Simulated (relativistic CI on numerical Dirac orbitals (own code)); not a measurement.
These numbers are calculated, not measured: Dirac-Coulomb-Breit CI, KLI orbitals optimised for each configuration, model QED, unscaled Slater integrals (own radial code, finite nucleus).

The strongest absorption lines from the ground level of an ion, among the configurations computed and to levels below about 650 eV (vacuum wavelength in nm, gf): 2.5773 (0.17), 3.6050 (1.3), 4.3563 (0.1), 4.7236 (1.5), 5.2454 (3.6), 5.6367 (10), 6.9721 (0.48), 7.6589 (0.00085).

Question: Which ion is it?
A. No²⁴⁺
B. Fm²²⁺
C. Hs³⁰⁺
D. Rf²⁶⁺

Answer: D. Rf²⁶⁺ has 78 electrons and the ground level 5s²5p⁶5d¹⁰ ¹S0; the strongest line goes to 5s²5p⁶5d⁹5f ¹P°1. The pattern of lines fixes the number of electrons, and along that sequence the line energies rise steadily with the charge (about as its square where n changes within one kind of shell, about linearly where n is kept but much faster in heavy ions where fine structure, which grows about as Z⁴, sets the gap, and irregularly where shells cross), which fixes Z. Configurations outside the model, such as inner-shell arrays, can give stronger lines. At this charge energies of transitions that change n are usually good to better than 1 %, and those within a shell (Δn = 0) to a few per cent.

LS names give the leading component of a level, which can be under half, so a name can repeat, a term be missing and a line seem to break the LS rules.

Time and hardware: the calculation behind this took 1.6 s of wall time on one thread of Arm Neoverse N1. The host was shared with other jobs, which can slow a run.
